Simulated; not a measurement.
```yaml
crystal:
  periodic: [false, false, false]
  atoms:
    - {symbol: B, position_ang: [0.748653, -1.206849, -0.272456]}
    - {symbol: B, position_ang: [0.650209, -0.853171, 1.591468]}
    - {symbol: B, position_ang: [-0.169047, 1.229135, -1.487465]}
    - {symbol: B, position_ang: [-0.764914, -0.786494, 0.520574]}
    - {symbol: B, position_ang: [-0.582114, -0.439496, -1.231791]}
    - {symbol: B, position_ang: [-1.194319, 0.812399, -0.075333]}
    - {symbol: B, position_ang: [1.070092, -0.058197, -1.613053]}
    - {symbol: B, position_ang: [-0.664171, 0.514880, 1.725170]}
    - {symbol: H, position_ang: [-0.420482, 1.700321, 1.556466]}
    - {symbol: H, position_ang: [1.175085, 1.267331, -1.392773]}
    - {symbol: H, position_ang: [0.526591, -1.729863, 2.402797]}
    - {symbol: H, position_ang: [-0.314138, 1.864843, -0.376480]}
    - {symbol: H, position_ang: [0.602731, 0.369533, 2.136882]}
    - {symbol: H, position_ang: [-2.289111, 1.301410, -0.100690]}
    - {symbol: H, position_ang: [1.185182, -2.309018, -0.454186]}
    - {symbol: H, position_ang: [-1.280826, -1.037028, -2.000626]}
    - {symbol: H, position_ang: [1.651429, -0.314407, -2.627972]}
    - {symbol: H, position_ang: [-0.497171, 1.918083, -2.410159]}
    - {symbol: H, position_ang: [-1.462030, 0.339822, 2.605465]}
    - {symbol: H, position_ang: [-1.598623, -1.611971, 0.768136]}
    - {symbol: H, position_ang: [1.823287, -0.635526, 1.327221]}
    - {symbol: H, position_ang: [1.803706, -0.335740, -0.591184]}
basis:
  gaussian: {orbitals: STO-3G}
hamiltonian: {xc: {name: PBEsol}, dispersion: d3bj}
smearing: {width: 0.1}
```

```sh
$ dft run in.yaml --threads 4 --pin off --events-out ev --progress --plain --max-ram 4787MiB
```

Output, abridged:

```
Error: YAML parse error: error: line 29 column 1: unknown field `smearing`, expected one of crystal, accuracy, basis, kpoints, hamiltonian, magnetization, projection, total_charge, correlation, batch, efield, external_charges, scf, relax, neb, saddle, md, ramp, phonons, dielectric, real_time, elastic, magnetic_configurations, gw, evaluate, workflow, output, checkpoint, execution
27 |   gaussian: {orbitals: STO-3G}
28 | hamiltonian: {xc: {name: PBEsol}, dispersion: d3bj}
29 | smearing: {width: 0.1}
```

In this input the input holds a key that doesn't belong there. The input was rejected before any iteration.

The run behind this (22 atoms in its input) lasted 0.05 s of wall time on 4 threads of Arm Neoverse V1. The host was shared, and the program was a development build.
